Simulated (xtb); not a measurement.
C6H17SSi2, charge +1, singlet, geometry from GFN2-xTB of the parent state (a state made from the parent by changing its charge); GFN1-xTB in xtb 6.7.1.

Input for xtb:
```
$ xtb mol.xyz --gfn 1 --chrg 1 --uhf 0 --json

# file mol.xyz
26

C     -2.98665104    -0.89604106    -0.83542637
Si    -1.85106876    -0.01324979     0.30803249
C     -2.50699113     1.63521279     0.99466977
C     -1.28475992    -1.15413694     1.71958620
S     -0.18810697     0.58734988    -1.03521426
Si     1.74178894    -0.04674321    -0.26348473
C      2.12727590     0.86185396     1.36849894
C      2.95929493     0.49694910    -1.61881731
C      1.82045180    -1.93705242    -0.03233577
H     -3.51606225    -0.38100657    -1.61749447
H     -3.03112524    -1.96955349    -0.89544938
H     -2.77078369     2.30427624     0.18193259
H     -3.39272283     1.48201243     1.60324722
H     -1.76353689     2.14046171     1.60551272
H     -0.46684493    -0.73237617     2.29453754
H     -0.96472427    -2.11808150     1.33916660
H     -2.11020335    -1.32891109     2.40196182
H      1.44431178     0.58215287     2.16501221
H      3.13430992     0.63768387     1.70700074
H      2.05378488     1.93767680     1.23823198
H      2.76253687    -0.02300771    -2.55108446
H      2.87490261     1.56084655    -1.81624725
H      3.98518093     0.28984367    -1.32982769
H      1.27378085    -2.45178367    -0.81683517
H      2.84976222    -2.28058885    -0.06768691
H      1.40533881    -2.24805378     0.92072841
```

### Question
Write the output that xtb gives for this input, abridged.

### Answer

```
   ID    Z sym.   atoms
    1    6 C      1, 3, 4, 7-9
    2   14 Si     2, 6
    3   16 S      5
    4    1 H      10-26

           -------------------------------------------------
          |                Calculation Setup                |
           -------------------------------------------------

           -------------------------------------------------
          |                 G F N 1 - x T B                 |
           -------------------------------------------------

          ...................................................
          :                      SETUP                      :
          :.................................................:
          :  # basis functions                  88          :
          :  # atomic orbitals                  85          :
          :  # shells                           55          :
          :  # electrons                        54          :
          :  # halogen bonds                     0          :
          :  max. iterations                   250          :
          :  Hamiltonian                  GFN1-xTB          :
          :  restarted?                      false          :
          :  GBSA solvation                  false          :
          :  PC potential                    false          :
          :  electronic temp.          300.0000000     K    :
          :  accuracy                    1.0000000          :
          :  -> integral cutoff          0.2500000E+02      :
          :  -> integral neglect         0.1000000E-07      :
          :  -> SCF convergence          0.1000000E-05 Eh   :
          :  -> wf. convergence          0.2000000E-04 e    :
          :  Broyden damping             0.4000000          :
          :  net charge                          1          :
          :  unpaired electrons                  0          :
          ...................................................

 iter      E             dE          RMSdq      gap      omega  full diag
   1    -29.0744838 -0.290745E+02  0.777E+00    1.34       0.0  T
   2    -28.7086017  0.365882E+00  0.578E+00    0.05       1.0  T
   3    -28.8008696 -0.922679E-01  0.395E+00    2.39       1.0  T
   4    -28.9863390 -0.185469E+00  0.234E+00    2.01       1.0  T
   5    -29.0413250 -0.549860E-01  0.179E+00    1.47       1.0  T
   6    -29.1281119 -0.867869E-01  0.110E+00    0.76       1.0  T
   7    -29.1259543  0.215759E-02  0.114E+00    0.78       1.0  T
[...]
         :: total energy             -28.809559968973 Eh    ::
[...]
 ---------------------------------------------------------------------------
     1   6 C    3.543 --     2 Si   1.039    11 H    0.961    10 H    0.960
                             5 S    0.337
     2  14 Si   4.662 --     5 S    1.056     3 C    1.045     1 C    1.039
                             4 C    1.038
     3   6 C    3.964 --     2 Si   1.045    13 H    0.935    12 H    0.933
                            14 H    0.926
     4   6 C    3.964 --     2 Si   1.038    16 H    0.937    15 H    0.936
                            17 H    0.933
     5  16 S    2.587 --     2 Si   1.056     6 Si   1.004     1 C    0.337
     6  14 Si   4.576 --     5 S    1.004     7 C    0.999     8 C    0.988
                             9 C    0.969
     7   6 C    3.919 --     6 Si   0.999    18 H    0.939    20 H    0.937
                            19 H    0.930
     8   6 C    3.905 --     6 Si   0.988    22 H    0.936    21 H    0.936
                            23 H    0.928
     9   6 C    3.974 --     6 Si   0.969    24 H    0.942    26 H    0.939
                            25 H    0.932
    10   1 H    0.994 --     1 C    0.960
    11   1 H    0.995 --     1 C    0.961
    12   1 H    0.996 --     3 C    0.933
    13   1 H    0.992 --     3 C    0.935
    14   1 H    0.993 --     3 C    0.926
    15   1 H    0.998 --     4 C    0.936
    16   1 H    0.997 --     4 C    0.937
    17   1 H    0.994 --     4 C    0.933
    18   1 H    0.998 --     7 C    0.939
    19   1 H    0.989 --     7 C    0.930
    20   1 H    0.995 --     7 C    0.937
    21   1 H    0.994 --     8 C    0.936
    22   1 H    0.993 --     8 C    0.936
    23   1 H    0.986 --     8 C    0.928
    24   1 H    0.998 --     9 C    0.942
    25   1 H    0.990 --     9 C    0.932
    26   1 H    0.999 --     9 C    0.939
 ---------------------------------------------------------------------------

Topologies differ in total number of bonds
Writing topology from bond orders to xtbtopo.mol

 dipole moment from electron density (au)
     X       Y       Z
  -0.9114  -0.7491  -0.1129  total (Debye):    3.012

           -------------------------------------------------
          | TOTAL ENERGY              -28.809559968973 Eh   |
          | GRADIENT NORM               0.058796011561 Eh/α |
          | HOMO-LUMO GAP               0.229005250448 eV   |
           -------------------------------------------------

normal termination of xtb
```
